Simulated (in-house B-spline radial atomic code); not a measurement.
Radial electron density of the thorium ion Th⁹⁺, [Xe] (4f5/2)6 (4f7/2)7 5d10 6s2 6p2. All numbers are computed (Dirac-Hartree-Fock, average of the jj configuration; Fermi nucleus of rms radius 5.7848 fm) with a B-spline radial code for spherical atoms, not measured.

Columns: r (bohr), 4πr²n(r) (electrons per bohr), bar.

```
0.000342    4.388 #
0.000425     6.07 ##
0.000528    8.336 ##
0.000655    11.35 ###
0.000813    15.35 ####
 0.00101    20.62 #####
 0.00125    27.31 #######
 0.00156    36.13 #########
 0.00193    46.66 ############
  0.0024     59.6 ###############
 0.00297    74.22 ###################
 0.00369    90.51 #######################
 0.00458    106.9 ###########################
 0.00569    121.8 ###############################
 0.00706    132.8 ##################################
 0.00877    137.8 ###################################
  0.0109    135.9 ###################################
  0.0135    129.1 #################################
  0.0168    122.2 ###############################
  0.0208    122.5 ###############################
  0.0258    134.6 ##################################
  0.0321    155.5 ########################################
  0.0398    171.7 ############################################
  0.0494    169.8 ############################################
  0.0614    151.6 #######################################
  0.0762    139.4 ####################################
  0.0945    150.7 #######################################
   0.117      167 ###########################################
   0.146      152 #######################################
   0.181    113.8 #############################
   0.224    100.3 ##########################
   0.279    115.5 ##############################
   0.346    109.3 ############################
   0.429    72.49 ###################
   0.533    44.12 ###########
   0.662    36.88 #########
   0.821    30.44 ########
    1.02    18.92 #####
    1.27    9.959 ###
    1.57    5.196 #
    1.95    2.131 #
    2.42   0.5299 
    3.01  0.06397 
    3.73 0.003382 
    4.63 6.022e-05 
    5.75 2.797e-07
```

On this grid the curve has 4 maxima, near 0.00877, 0.0398, 0.117, 0.279 bohr.

The 4f7/2 radial function P(r) = rR(r), positive near the nucleus, with its small component Q(r) (sign convention: Q ≈ (P' + κP/r)/2c):

```csv
r (bohr),P,Q
0.0168,0.001902,-0.0001476
0.0258,0.008597,-0.0006496
0.0398,0.036,-0.00262
0.0614,0.132,-0.009132
0.0945,0.3988,-0.02583
0.146,0.9388,-0.05571
0.224,1.556,-0.08291
0.346,1.673,-0.07798
0.533,1.033,-0.04145
0.821,0.3134,-0.01077
1.27,0.03641,-0.001074
```

Run time: the calculation behind this needed 1.4 s of wall time on one thread (processor not recorded).
